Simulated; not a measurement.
The radon ion Rn2+, configuration [Hg] 6p4. Calculated with a radial shooting solver on a logarithmic mesh with Libxc functionals: scalar-relativistic Kohn-Sham, PBEsol, spin-polarised, spherical densities, point nucleus; open shells are filled with parallel spins first (spin-orbit coupling, left out, can overturn this in heavy ions); hard spherical wall at 7 bohr.

Normalised radial functions P(r) = r R(r), r in bohr:

r,5d up,5d down,6s up
0.001064,0.0000,0.0000,0.0490
0.001228,0.0000,0.0000,0.0539
0.00143,0.0000,0.0000,0.0593
0.001651,0.0001,0.0001,0.0648
0.001923,0.0001,0.0001,0.0708
0.002238,0.0001,0.0001,0.0770
0.002585,0.0002,0.0002,0.0828
0.003009,0.0003,0.0003,0.0888
0.003503,0.0005,0.0005,0.0944
0.004046,0.0007,0.0007,0.0990
0.00471,0.0010,0.0010,0.1027
0.005483,0.0015,0.0015,0.1047
0.006332,0.0022,0.0022,0.1046
0.007372,0.0032,0.0032,0.1016
0.008514,0.0047,0.0047,0.0954
0.009911,0.0069,0.0069,0.0846
0.01154,0.0102,0.0102,0.0688
0.01333,0.0146,0.0146,0.0488
0.01551,0.0212,0.0213,0.0221
0.01806,0.0305,0.0306,-0.0097
0.02086,0.0426,0.0428,-0.0434
0.02428,0.0600,0.0602,-0.0804
0.02827,0.0832,0.0835,-0.1154
0.03264,0.1116,0.1120,-0.1422
0.038,0.1492,0.1498,-0.1582
0.04389,0.1921,0.1928,-0.1562
0.05109,0.2438,0.2446,-0.1312
0.05948,0.2988,0.2998,-0.0806
0.06869,0.3484,0.3496,-0.0115
0.07997,0.3891,0.3905,0.0743
0.0931,0.4056,0.4070,0.1569
0.1075,0.3862,0.3875,0.2118
0.1252,0.3167,0.3178,0.2232
0.1446,0.1985,0.1992,0.1762
0.1683,0.0230,0.0230,0.0661
0.1959,-0.1847,-0.1854,-0.0833
0.2263,-0.3778,-0.3792,-0.2209
0.2634,-0.5320,-0.5339,-0.3095
0.3066,-0.5877,-0.5898,-0.2956
0.3541,-0.5192,-0.5210,-0.1748
0.4123,-0.3137,-0.3146,0.0381
0.4799,0.0010,0.0012,0.2711
0.5543,0.3480,0.3495,0.4321
0.6453,0.6970,0.6997,0.4694
0.7452,0.9501,0.9537,0.3513
0.8675,1.0910,1.0949,0.0872
1.01,1.0910,1.0943,-0.2502
1.166,0.9816,0.9833,-0.5554
1.358,0.7940,0.7928,-0.7878
1.581,0.5820,0.5776,-0.8866
1.826,0.3954,0.3892,-0.8559
2.125,0.2371,0.2309,-0.7230
2.474,0.1263,0.1217,-0.5367
2.857,0.0615,0.0587,-0.3580
3.326,0.0248,0.0235,-0.2031
3.842,0.0089,0.0084,-0.1031
4.472,0.0025,0.0024,-0.0428
5.207,0.0006,0.0005,-0.0147
6.013,0.0001,0.0001,-0.0042
7,0.0000,0.0000,0.0000

5d up: eigenvalue -66.131 eV, 2 radial nodes at r = 0.171, 0.480 bohr, <r> = 1.08 bohr, 90 % of the charge inside 1.59 bohr. 5d down: eigenvalue -65.842 eV, 2 radial nodes at r = 0.171, 0.480 bohr, <r> = 1.07 bohr, 90 % of the charge inside 1.58 bohr. 6s up: eigenvalue -41.174 eV, 5 radial nodes at r = 0.0173, 0.0702, 0.180, 0.402, 0.904 bohr, <r> = 1.81 bohr, 90 % of the charge inside 2.58 bohr.

The run behind this took 0.32 s of wall time on one thread (processor not recorded).
